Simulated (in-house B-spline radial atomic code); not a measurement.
The outermost shell (largest non-relativistic mean radius) with and without relativity; Dirac values are averaged over j. Computed with a radial B-spline atomic code at the basis-set limit: non-relativistic Hartree-Fock and Dirac-Hartree-Fock, averages of the configuration (point nuclei without relativity, finite nuclei with it).

For ions that NIST doesn't list, the configuration is carried over from the isoelectronic series.

```csv
ion,configuration,outermost shell,radius non-relativistic (bohr),radius Dirac (bohr),radius change (%),level non-relativistic (eV),level Dirac (eV),spin-orbit splitting (eV)
Si+,[Ne] 3s2 3p1,3p,2.4701,2.4702,0.0039453,-15.942,-15.931,0.037774
Rb+,[Ar] 3d10 4s2 4p6,4p,1.7272,1.719,-0.47507,-27.445,-27.475,0.98312
Tc+,[Kr] 4d5 5s1,?,?,?,?,?,?,?
Sn+,[Kr] 4d10 5s2 5p1,5p,2.9727,2.9437,-0.97456,-13.810,-13.832,0.5219
Tm+,[Xe] 4f13 6s1,6s,4.0693,3.8048,-6.5001,-10.449,-11.188,-
Os+,[Xe] 4f14 5d6 6s1,?,?,?,?,?,?,?
Cf+,[Rn] 5f10 7s1,7s,4.4677,3.7971,-15.01,-9.553,-11.321,-
Mt+,[Rn] 5f14 6d6 7s2,7s,3.3312,2.5839,-22.435,-13.424,-18.909,-
Rg+,[Rn] 5f14 6d9 7s1,7s,3.3524,2.4506,-26.901,-13.058,-20.358,-
```

**Question.** Fill in the row of Tc+.

**Answer.** outermost shell: 5s; radius non-relativistic (bohr): 3.2833; radius Dirac (bohr): 3.1872; radius change (%): -2.925; level non-relativistic (eV): -13.180; level Dirac (eV): -13.648.

**Question.** Fill in the row of Os+.

**Answer.** outermost shell: 6s; radius non-relativistic (bohr): 3.2576; radius Dirac (bohr): 2.9125; radius change (%): -10.594; level non-relativistic (eV): -13.402; level Dirac (eV): -15.419.

Cost: 18 timed runs behind this took 0.04 to 3.8 s of wall time each (median 0.54 s), on one thread (processor not recorded).
